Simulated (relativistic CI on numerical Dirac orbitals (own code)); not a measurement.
**Inner-shell lines of Ds90+**

These numbers are calculated, not measured: Dirac-Coulomb-Breit CI, orbitals from a KLI potential per configuration, a model potential for QED, unscaled Slater integrals (own radial code, finite nucleus).

Configurations in the expansion (outside the closed core 1s2 2p6 3s2 3p6): 2s²3d², 2s3d²4p. Levels of other configurations are missing.

The table holds the strongest lines. The upper levels have an inner-shell vacancy. Auger decay, open to those above the ionisation limit, is not computed, and radiative decays to configurations outside the model are missing too. Absolute energies can be off by a few tenths of a per cent, so close lines can change order. LS names give the leading component, which can be well under half, for lower levels too. Brackets number the levels in order of energy.

| E (eV) | Upper | Lower | A (s⁻¹) | gA (s⁻¹) |
| --- | --- | --- | --- | --- |
| 36409.9 | 2s3d²4p ³G°3 [11] | 2s²3d² ³F2 [1] | 1.03e+15 | 7.20e+15 |
| 36419.3 | 2s3d²4p ³G°5 [20] | 2s²3d² ¹G4 [5] | 1.03e+15 | 1.13e+16 |
| 36420.3 | 2s3d²4p ⁵G°4 [16] | 2s²3d² ³F3 [3] | 1.00e+15 | 9.00e+15 |
| 36426.5 | 2s3d²4p ³F°4 [24] | 2s²3d² ¹G4 [5] | 5.41e+14 | 4.87e+15 |
| 36428.9 | 2s3d²4p ³G°3 [22] | 2s²3d² ³P2 [4] | 6.50e+14 | 4.55e+15 |
| 36433.8 | 2s3d²4p ⁵D°4 [32] | 2s²3d² ³F4 [7] | 5.01e+14 | 4.51e+15 |
| 36434.0 | 2s3d²4p ³G°5 [33] | 2s²3d² ³F4 [7] | 1.03e+15 | 1.13e+16 |
| 36434.1 | 2s3d²4p ⁵G°3 [19] | 2s²3d² ³F3 [3] | 5.86e+14 | 4.10e+15 |
| 36439.1 | 2s3d²4p ³H°4 [27] | 2s²3d² ¹G4 [5] | 5.00e+14 | 4.50e+15 |
| 36440.2 | 2s3d²4p ³D°3 [34] | 2s²3d² ¹D2 [8] | 1.03e+15 | 7.23e+15 |
| 36444.4 | 2s3d²4p ³G°3 [29] | 2s²3d² ¹G4 [5] | 9.83e+14 | 6.88e+15 |
| 36462.2 | 2s3d²4p ³D°3 [36] | 2s²3d² ³F4 [7] | 1.03e+15 | 7.21e+15 |
| 36464.6 | 2s3d²4p ³G°4 [37] | 2s²3d² ³F4 [7] | 5.37e+14 | 4.83e+15 |
| 37429.0 | 2s3d²4p ³F°2 [45] | 2s²3d² ³F2 [1] | 7.29e+14 | 3.64e+15 |
| 37429.4 | 2s3d²4p ³G°3 [46] | 2s²3d² ³F2 [1] | 7.00e+14 | 4.90e+15 |
| 37446.6 | 2s3d²4p ¹F°3 [71] | 2s²3d² ¹G4 [5] | 6.27e+14 | 4.39e+15 |
| 37447.6 | 2s3d²4p ³F°4 [84] | 2s²3d² ³F4 [7] | 4.25e+14 | 3.83e+15 |
| 37450.8 | 2s3d²4p ³D°3 [85] | 2s²3d² ³F4 [7] | 5.17e+14 | 3.62e+15 |
| 37453.9 | 2s3d²4p ¹H°5 [78] | 2s²3d² ¹G4 [5] | 5.42e+14 | 5.97e+15 |
| 37471.8 | 2s3d²4p ³G°5 [90] | 2s²3d² ³F4 [7] | 5.32e+14 | 5.85e+15 |

Time and hardware: the run behind this took 0.22 s (wall time) on one thread (processor not recorded).
